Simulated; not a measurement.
Someone proposes this structure and relaxes it. C2H11NSi2 (intended: SMILES C[SiH2][SiH2]CN), torsions set: C1-Si2-Si3-C4 = 120 deg, Si2-Si3-C4-N5 = 120 deg, H6-C1-Si2-Si3 = -60 deg.

```xyz
16

C     -1.6518     1.6514     1.6245
Si     0.0459     1.1184     1.0628
Si    -0.0749    -0.9362     0.1952
C      0.4869    -0.9119    -1.5899
N      1.6365    -1.7910    -1.7655
H     -2.3435     1.6543     0.7574
H     -2.0251     0.9447     2.3938
H     -1.5945     2.6718     2.0560
H      0.9636     1.1117     2.2114
H      0.5416     2.0513     0.0405
H      0.7800    -1.8481     0.9693
H     -1.4683    -1.4006     0.2589
H     -0.3533    -1.2670    -2.2236
H      0.7466     0.1287    -1.8827
H      1.8438    -1.8403    -2.7892
H      2.4665    -1.3373    -1.3189
```
Charge 0, spin multiplicity 1.

Method: PBE0/def2-TZVP, restricted.

After 21 energy evaluations the energy has fallen by 8.69 kcal/mol and the intended bonds are there. The end point (C1): first-order saddle, 42i cm⁻¹. The set torsions now read 117, 177, -59°. The lowest imaginary mode moves mainly H7, H6, H9, H12, H10.
Displaced along the imaginary mode, the structure relaxes by a further 0.65 kcal/mol and now the bonds are those of the previous point (now against before: another conformation, C–Si–Si–C torsions 63° against 117°). The end point (C1): minimum. The set torsions now read 63, 176, -61°.

Final geometry:
```xyz
16

C     -1.7834     1.6608     1.1102
Si     0.0145     1.2053     1.4177
Si     0.6093    -0.8369     0.4264
C      0.4501    -0.7817    -1.4583
N      0.9184    -2.0264    -2.0553
H     -1.9828     1.7696     0.0418
H     -2.4516     0.8913     1.5027
H     -2.0300     2.6065     1.5980
H      0.2675     1.1162     2.8849
H      0.9007     2.2823     0.8860
H      2.0292    -1.1508     0.7693
H     -0.2363    -1.9351     0.9736
H     -0.6147    -0.6615    -1.6874
H      0.9497     0.1269    -1.8321
H      0.8456    -1.9990    -3.0651
H      1.8917    -2.1901    -1.8313
```

Another start of this set ends 0.65 kcal/mol lower at this level (same bonds; that end against this one: another conformation, N–C–Si–Si torsions 50° against 176°; C1). Bonds are judged by distance (1.2 times the sum of covalent radii, 1.32 for bridging hydrogen, 1.5 where pieces are held stiffly; atoms across a flat four-ring of two O, N, S or halogen bridges, and doubly bridged s-block atoms, are not joined).
